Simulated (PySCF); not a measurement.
One of the candidates below gave these computed data.

All candidates are C5H8O2.

| technique | computed result |
| --- | --- |
| 13C NMR | chemical shifts (computed TMS as zero) by class: 215.4 (1 C), 106.8 (1 C), 90.7 (1 C), 30.3 (1 C), 9.4 (1 C) ppm [GIAO PBE0/pcSseg-1] |
| Couplings | largest of the computed one-bond spin–spin couplings (means over like bonds): 13C–1H +155.0, 13C–1H +154.2, 13C–1H +154.1, 13C–1H +138.7, 13C–1H +136.0, 13C–1H +133.5 (×3), 13C–13C +35.2, 13C–13C +35.1 Hz [B3LYP/pcJ-1, spin–dipole term left out] |
| 1H NMR | chemical shifts (computed TMS as zero) by class: 5.45 (1 H), 5.41 (1 H), 5.29 (1 H), 1.97 (1 H), 1.82 (1 H), 1.06 (3 H) ppm [GIAO PBE0/pcSseg-1] |
| Dipole | 0.90 D [PBE0/pcSseg-1] |
| NMR, other nuclei | isotropic shieldings of nuclei other than C and H, by class: -314 (1 O), 316 (1 O) ppm [GIAO PBE0/pcSseg-1] |
| Rotational structure | rotational constants A, B, C: 4.131, 2.352, 1.625 GHz [GFN2-xTB] |

Electronic properties: PySCF, gas phase, density fitting. Levels stand in brackets. One conformer (not necessarily the lowest) at the GFN2-xTB geometry, without solvent, vibrations or thermal averaging. Each NMR value is the plain mean over a class of atoms that symmetry, rotation or inversion makes alike.

Problem. Which candidate is it?
A. `CC[C@H]1OCC1=O`
B. `C=CCCC(=O)O`
C. `COC(=O)C1CC1`
D. `OCC=C=CCO`
E. `C=C(C)C(=O)OC`

Solution. A. It is `CC[C@H]1OCC1=O`. Numbering: `[CH3:1][CH2:2][C@H:3]1[O:4][CH2:5][C:6]1=[O:7]`. Its formula, C5H8O2, gives 2 degrees of unsaturation: 1 ring and 1 π bond in the structure found. 5 carbons fall into 5 classes; from least to most shielded: ketone carbonyl carbon [C6] (215.4 ppm), ring sp3 carbon bound to oxygen [C3] (106.8 ppm), ring sp3 carbon bound to oxygen [C5] (90.7 ppm), chain CH2 carbon [C2] (30.3 ppm), methyl carbon [C1] (9.4 ppm). Hydrogen classes from least to most shielded: 1 H on an sp3 carbon bound to oxygen, C5 (5.45 ppm), 1 H on an sp3 carbon bound to oxygen, C5 (5.41 ppm), 1 H on an sp3 carbon bound to oxygen, C3 (5.29 ppm), 1 H on a chain CH2 carbon, C2 (1.97 ppm), 1 H on a chain CH2 carbon, C2 (1.82 ppm), 3 H on a methyl carbon, C1 (1.06 ppm, a mean of values up to 0.7 ppm apart in this geometry). The other shieldings belong to: -314 ppm, ketone oxygen [O7]; 316 ppm, cyclic ether oxygen [O4]. The couplings run between: +155.0 Hz, sp3 carbon bound to oxygen [C3] and its hydrogen; +154.2 Hz, sp3 carbon bound to oxygen [C5] and its hydrogen; +154.1 Hz, sp3 carbon bound to oxygen [C5] and its hydrogen; +138.7 Hz, chain CH2 carbon [C2] and its hydrogen; +136.0 Hz, chain CH2 carbon [C2] and its hydrogen; +133.5 Hz, methyl carbon [C1] and its hydrogen (with 2 like pairs); +35.2 Hz, chain CH2 carbon [C2] and sp3 carbon bound to oxygen [C3]; +35.1 Hz, sp3 carbon bound to oxygen [C3] and ketone carbonyl carbon [C6]. The optimised geometry has point group C1 and is an asymmetric top.

The others, at the same levels:
- `C=C(C)C(=O)OC` fails: its computed 13C shifts are 172.1 (1 C), 144.3 (1 C), 136.0 (1 C), 50.6 (1 C), 21.8 (1 C) ppm, 1H shifts are 6.77 (1 H), 5.94 (1 H), 4.18 (3 H), 2.04 (3 H) ppm and rotational constant A is 4.787 GHz (against 4.131 GHz).
- `OCC=C=CCO` fails: it has 3 carbon classes against 5; its computed 13C shifts are 214.5 (1 C), 102.4 (2 C), 65.4 (2 C) ppm, 1H shifts are 5.77 (2 H), 4.37 (4 H), 0.54 (2 H) ppm and rotational constant A is 4.641 GHz (against 4.131 GHz).
- `C=CCCC(=O)O` fails: its computed 13C shifts are 177.8 (1 C), 146.5 (1 C), 123.4 (1 C), 37.8 (1 C), 37.7 (1 C) ppm, 1H shifts are 6.15 (1 H), 5.91 (1 H), 5.43 (1 H), 5.34 (1 H), 2.50 (2 H), 2.38 (2 H) ppm and rotational constant A is 3.942 GHz (against 4.131 GHz).
- `COC(=O)C1CC1` fails: it has 4 carbon classes against 5; its computed 13C shifts are 182.9 (1 C), 54.1 (1 C), 15.5 (1 C), 11.1 (2 C) ppm, 1H shifts are 3.87 (3 H), 1.62 (1 H), 0.96 (2 H), 0.79 (2 H) ppm and rotational constant A is 7.280 GHz (against 4.131 GHz).

Each candidate is one conformer, not necessarily the lowest. Dipoles, sizes and rotational constants follow the conformer. The torsions of the flexible species, by atom-mapped SMILES:
- `[CH3:1][CH2:2][C@H:3]1[O:4][CH2:5][C:6]1=[O:7]`: C1–C2–C3–O4 -176°
- `[CH2:1]=[C:2]([CH3:3])[C:4](=[O:5])[O:6][CH3:7]`: C1–C2–C4–O5 4°, C2–C4–O6–C7 179°
- `[OH:1][CH2:2][CH:3]=[C:4]=[CH:5][CH2:6][OH:7]`: O1–C2–C3–C4 -5°, C4–C5–C6–O7 -95°, H–O1–C2–C3 53°, H–O7–C6–C5 60°
- `[CH2:1]=[CH:2][CH2:3][CH2:4][C:5](=[O:6])[OH:7]`: C1–C2–C3–C4 116°, C2–C3–C4–C5 -64°, C3–C4–C5–O6 -77°, H–O7–C5–C4 -177°
- `[CH3:1][O:2][C:3](=[O:4])[CH:5]1[CH2:6][CH2:7]1`: C1–O2–C3–O4 0°, O2–C3–C5–C6 -146°

Timing: 10 timed runs behind this (inputs of 15 atoms) took 12 to 40 s of wall time each (median 27 s), on one thread of Arm Neoverse V2 or Intel Xeon 6975P-C (where recorded). Among them: PBE0/pcSseg-1 NMR shielding (5 runs), 12 to 40 s each; B3LYP/pcJ-1 indirect spin-spin coupling, 33 s. The times give a sense of scale, and aren't a controlled comparison. Some hosts were shared with other jobs, which can slow a run.
